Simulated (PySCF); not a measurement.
**`O=C(CC(F)F)O[SiH3]`: 4 charge schemes on one density**

C3H6F2O2Si.
Numbering: `[O:1]=[C:2]([CH2:3][CH:4]([F:5])[F:6])[O:7][SiH3:8]` (hydrogens: H9, H10 on C3; H11 on C4; H12, H13, H14 on Si8)

Cartesian coordinates in Å at the GFN2-xTB level; atoms count from 1:
```
atom  x, y, z in Å
O1     0.3323   -0.6591   -0.9103
C2     0.1959   -0.2323    0.2039
C3    -1.1386   -0.1719    0.9274
C4    -2.2844   -0.0390   -0.0637
F5    -2.4054    1.2425   -0.4819
F6    -3.4650   -0.3532    0.5229
O7     1.1910    0.2137    0.9363
Si8    2.7697    0.2619    0.3761
H9    -1.2701   -1.1006    1.4881
H10   -1.1440    0.6635    1.6293
H11   -2.1569   -0.6774   -0.9505
H12    3.1877   -1.0997    0.0679
H13    3.3702    0.8150    1.5801
H14    2.8168    1.1361   -0.7877
```

Density: PBE0/pcSseg-1 (PySCF); schemes: Mulliken, IAO, Hirshfeld and ESP-fitted. One conformer (not necessarily the lowest) at the GFN2-xTB geometry, without solvent, vibrations or thermal averaging.

Q: Atoms with like bonding are taken together and averaged. For which atoms does the sign change between the 4 schemes (beyond +0.03 e in one, beyond −0.03 e in another)?

A: For none.

Q: Which atoms carry the lowest charge in the Mulliken, IAO, Hirshfeld and ESP-fitted schemes?

A: The schemes don't all agree: Mulliken O7 (-0.575); IAO O7 (-0.575); Hirshfeld O1 (-0.244); ESP-fitted O1 (-0.557).

Q: At which atom do the 4 schemes differ most?

A: At C2: from +0.224 (Hirshfeld) to +0.866 e (ESP-fitted), 0.642 e apart.

Q: What partial charge does each atom carry?

A: In e; atoms taken as equivalent share a row and are averaged (×n: the atom named and its like, n in all):

```tsv
atom	environment	Mulliken	IAO	Hirshfeld	ESP-fitted
O1	carbonyl oxygen	-0.407	-0.460	-0.244	-0.557
C2	carbonyl carbon	+0.482	+0.536	+0.224	+0.866
C3	sp3 carbon next to a carbonyl	-0.279	-0.350	-0.093	-0.543
C4	CHF2 carbon	+0.515	+0.453	+0.149	+0.512
F5/F6	fluorine of a CF2 group	-0.303	-0.306	-0.110	-0.245
O7	oxygen singly bound to a carbonyl carbon	-0.575	-0.575	-0.182	-0.518
Si8	oxygen-bound silicon	+0.678	+0.851	+0.400	+0.587
H9/H10	methylene hydrogen	+0.171	+0.183	+0.061	+0.181
H11	methine hydrogen	+0.114	+0.156	+0.045	+0.043
H12/H13/H14	Si–H hydrogen	-0.088	-0.122	-0.067	-0.088
```

Mean size of the charges over all atoms: ESP-fitted 0.339 e, IAO 0.337 e, Mulliken 0.305 e, Hirshfeld 0.134 e. Each set sums to the total charge, 0, to within 0.001 e. The IAO scheme projects the occupied orbitals on a minimal set of polarised atomic orbitals and counts the electrons in each atom's part of it.

Q: How closely do the schemes follow one another over all atoms?

A: Correlation coefficient and root-mean-square difference: Mulliken with IAO 0.99, 0.060 e; IAO with Hirshfeld 0.98, 0.237 e; Mulliken with Hirshfeld 0.96, 0.207 e; Mulliken with ESP-fitted 0.95, 0.137 e; IAO with ESP-fitted 0.95, 0.135 e; Hirshfeld with ESP-fitted 0.91, 0.275 e.

Q: Sum the charges by element, for elements with more than one atom.

A: 
```tsv
element	atoms	Mulliken	IAO	Hirshfeld	ESP-fitted
O	2	-0.981	-1.035	-0.426	-1.075
C	3	+0.718	+0.639	+0.280	+0.836
F	2	-0.607	-0.611	-0.219	-0.490
H	6	+0.192	+0.156	-0.034	+0.142
```

Timing: the PBE0/pcSseg-1 NMR shielding run behind this (14 atoms in its input) took 61 s (wall time) on one thread of Intel Xeon at 2.5 GHz, with a peak memory of 0.78 GiB. The host was shared with other jobs.
